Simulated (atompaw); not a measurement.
PBE PAW (atompaw) dataset for berkelium (Bk), scalar-relativistic all-electron reference.

atompaw 4.2.0.5 was run on this input:

```
Bk 97
GGA-PBE scalarrelativistic loggrid 2001 logderivrange -6 5 276
7 7 6 5 0 0
7 0 1.5
7 1 0
6 2 1.5
5 3 8
0 0 0
c
c
c
c
c
v
v
c
c
c
c
v
v
c
c
c
v
c
c
2
2.75 2.15 2.65 2.10
n
n
y
3.5
n
modrrkj vanderbiltortho sinc
3 1 vpsmatchnc
2.05
2.75
2.00
2.75
2.75
2.75
PWSCFOUT
UPFDX 0.0125d0 UPFXMIN -7.d0 UPFZMESH 97.d0
END
```

Command:

```bash
atompaw < Bk.input > Bk.log
```

Resulting log (summary file):

```
Completed calculations for Bk (AE)

 Exchange-correlation type: GGA, Perdew-Burke-Ernzerhof

 Radial integration grid is logarithmic
 r0 =   7.1773326E-05 h =   6.9620126E-03   n =      2001 rmax =   8.0000000E+01

 Scalar relativistic calculation

 AEatom converged in  36 iterations
   nz     =  97.00
   delta  =       1.499428214356E-14

 All Electron Orbital energies:
  n  l      occupancy      energy
  1  0      2.0000000E+00 -9.7295081E+03
  2  0      2.0000000E+00 -1.8571693E+03
  3  0      2.0000000E+00 -4.7700111E+02
  4  0      2.0000000E+00 -1.2547090E+02
  5  0      2.0000000E+00 -2.8711663E+01
  6  0      2.0000000E+00 -4.2398136E+00
  7  0      1.5000000E+00 -3.2933290E-01
  2  1      6.0000000E+00 -1.5099307E+03
  3  1      6.0000000E+00 -3.8191371E+02
  4  1      6.0000000E+00 -9.4514563E+01
  5  1      6.0000000E+00 -1.8902762E+01
  6  1      6.0000000E+00 -1.9243685E+00
  7  1      0.0000000E+00 -7.9452264E-02
  3  2      1.0000000E+01 -3.0667907E+02
  4  2      1.0000000E+01 -6.5883259E+01
  5  2      1.0000000E+01 -9.2614398E+00
  6  2      1.5000000E+00 -1.2690656E-01
  4  3      1.4000000E+01 -3.6383184E+01
  5  3      8.0000000E+00 -5.2912123E-01

 Total energy
   Total                    :   -64154.48751414993603

 ---
 Completed calculations for Bk (SC)

 Exchange-correlation type: GGA, Perdew-Burke-Ernzerhof

 Radial integration grid is logarithmic
 r0 =   7.1773326E-05 h =   6.9620126E-03   n =      2001 rmax =   8.0000000E+01

 Scalar relativistic calculation

 SCatom converged in   4 iterations
   nz     =  97.00
   delta  =       2.103999168264E-15

 Valence Electron Orbital energies:
  n  l      occupancy      energy
   6  0      2.0000000E+00 -4.2398136E+00
   7  0      1.5000000E+00 -3.2933290E-01
   6  1      6.0000000E+00 -1.9243685E+00
   7  1      0.0000000E+00 -7.9452265E-02
   6  2      1.5000000E+00 -1.2690656E-01

 Total energy
   Total                    :   -64154.48751415395236
   Valence                  :    -1097.63689524699157

 PAW parameters:
       lmax =            2
         rc =    2.7521635756717497
        irc =         1517
   rc_shape =    2.1569813486878875
    rc_vloc =    2.6580064059947373
    rc_core =    2.1123962791524882
   Vloc: VPS match (norm-conservation) with l= 3;e=   1.0000E+00
   Projector type: modified RKKJ projectors + Vanderbilt ortho.
   Sinc^2 compensation charge shape zeroed at   2.1570E+00

 Number of basis functions     6
 No.   n  nodes  l      Energy         Cp coeff         Occ
  1    6    5    0   -0.4239814E+01  0.2165483E+00  0.2000000E+01
  2    7    6    0   -0.3293329E+00  0.3117322E+01  0.1500000E+01
  3    6    4    1   -0.1924368E+01  0.1697279E+01  0.6000000E+01
  4    7    5    1   -0.7945227E-01  0.2931765E+02  0.0000000E+00
  5    6    3    2   -0.1269066E+00  0.1704371E+01  0.1500000E+01
  6  999    4    2    0.3500000E+01 -0.1778346E+01  0.0000000E+00

 Eigenvalues of overlap operator (in the basis of projectors):
    1        3.21341279E-01
    2        8.88022167E-01
    3        3.76498862E+00
    4        1.18447674E+01
    5        4.75476772E+02
    6        4.40023700E+03

 Orbital leakage outside PAW augmentation regions
   orb  is_core?  %out_of_sphere
   1 0    T           0.00
   2 0    T           0.00
   3 0    T           0.00
   4 0    T           0.00
   5 0    T           0.00
   6 0    F           0.44
   7 0    F          78.99
   2 1    T           0.00
   3 1    T           0.00
   4 1    T           0.00
   5 1    T           0.00
   6 1    F           4.37
   7 1    F          96.55
   3 2    T           0.00
   4 2    T           0.00
   5 2    T           0.00
   6 2    F          55.42
   4 3    T           0.00
   5 3    T           1.99

 Summary of PAW energies
   Total valence energy     :  -1097.63687439738396
   Smooth energy            :     -3.06072445904579
   One center               :  -1094.57614993833818
   Smooth kinetic           :     22.61820054022234
   Vloc energy              :    -29.90788726297024
   Smooth exch-corr         :    -16.56871891326305
   One-center xc            :  -1023.27987312429138
```

Note: ghost states, extra bound levels that the all-electron valence spectrum of the same l lacks: s at -554.4 eV, p at -72.8 eV. A true bound ghost makes a file unfit for plane-wave use.

The run took about 10 s on one core of a shared server CPU.
